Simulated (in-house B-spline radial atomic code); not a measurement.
**Solving the quasi-particle equation for 7s up of the hassium ion Hs²⁺**

Configuration [Rn] 5f14 6d5 7s1, highest spin, start Hartree-Fock, empty levels kept to 6000 hartree. Computed with a B-spline radial code for spherical atoms: all electrons, scalar-relativistic (spin-free one-electron X2C), finite nucleus, each spin shell either full or empty, empty states to l = 9 with an (l + 1/2)⁻⁴ tail; G0W0 by contour deformation at full frequency.

Without the two-electron picture change, the correlation of inner shells comes somewhat too large for so heavy an element.

RPA overbinds a lone outer s electron by self-correlation, and G0W0 tends to as well.

At the mean-field level ε = -28.398 eV the matrix elements are Σx = -18.587 eV, v_xc = -18.587 eV and Σc(ε) = -1.315 eV, and the slope of the correlation self-energy is dΣc/dω = -0.0293. The quasi-particle energy solves E = ε + Σx − v_xc + Σc(E).

**Question.** What does the linearised equation give?

**Answer.** Z = 1/(1 − dΣc/dω) = 1/1.0293 = 0.9715. The first-order shift is Σx − v_xc + Σc(ε) = -18.587 − (-18.587) + (-1.315) = -1.315 eV, so E ≈ ε + Z × shift = -28.398 + 0.9715 × (-1.315) = -29.676 eV.

**Question.** How does that compare with the full solution and with static screening?

**Answer.** Solving the equation at full frequency dependence gives E = -29.676 eV, where Σc = -1.278 eV and the weight is 0.971; the linearised value is off by 0 meV. Leaving Z out would give -29.713 eV. Static COHSEX puts -2.587 eV in place of Σc and gives -30.985 eV, 1.31 eV deeper.

Time and hardware: the run behind this needed 4.8 s (wall time) on one thread of Intel Xeon Gold 6455B (Sapphire Rapids). The host was shared, so the time is rough.
